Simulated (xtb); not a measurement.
Species: C6H6B, SMILES `[BH-]c1ccccc1` (charge -1, multiplicity 3).

Task: Give a relaxed geometry from GFN2-xTB (xtb).

Result: One answer among several that fit: the end point of this relaxation (other conformers can exist; outside a Z-matrix the atoms follow the SMILES, hydrogens last).
Z-matrix (Å, degrees):
```
C
C 1 1.4396
C 2 1.3658 1 123.52
H 2 1.0901 3 118.77 1 -180.00
H 3 1.0916 2 120.04 4 0.00
C 3 1.4039 5 118.78 2 -180.00
H 6 1.0856 3 121.19 5 -0.01
C 6 1.4044 7 121.14 3 180.00
C 8 1.3650 6 121.18 7 179.99
H 9 1.0894 8 118.97 6 -179.99
H 8 1.0921 9 120.05 10 0.00
B 1 1.4932 2 123.87 4 0.02
H 12 1.2038 1 124.57 2 -179.94
```
